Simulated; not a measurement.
The same ligand exchange along the group B, Ga, In.

Program: an electronic-structure code. Geometries: PBE0-D4/def2-TZVP. ΔE: electronic, gas phase. CCSD(T)/CBS is the MP2 limit (def2-TZVPP, def2-QZVPP) plus CCSD(T) − MP2 in def2-TZVPP, frozen cores. This one scheme is used for every species. DFT in def2-TZVPP. B3LYP here is the variant with VWN-RPA as its local correlation; programs differ in this. def2 core potentials past Kr. For Ga, In outer-core shells are correlated without core-valence functions, which leaves a few kJ/mol of doubt a bond. Scalar relativity is left out up to krypton. Each species was taken in one conformer, which may not be the lowest.

```csv
reaction,HF/CBS(def2) (kJ/mol),ωB97M-V (kJ/mol),r2SCAN-D4 (kJ/mol),B3LYP-D4 (kJ/mol),CCSD(T)/CBS(def2) (kJ/mol)
`O=C=NBCl` + ethylmethylamine → `CCN(C)BCl` + `N=C=O`,-19,-43,-40,-39,-46
`O=C=[N][GaH][Cl]` + ethylmethylamine → `CC[N](C)[GaH][Cl]` + `N=C=O`,70,36,32,31,29
`O=C=[N][InH][Cl]` + ethylmethylamine → `CC[N](C)[InH][Cl]` + `N=C=O`,91,54,50,50,47
```

Largest T1 diagnostic: 0.018, for `N=C=O`.

Wall-clock times of runs on species here: PBE0-D4/def2-TZVP vibrational analysis (5 runs), 16 s to 2 min each. They ran on 2 to 4 threads (processor not recorded). Development build of the program.
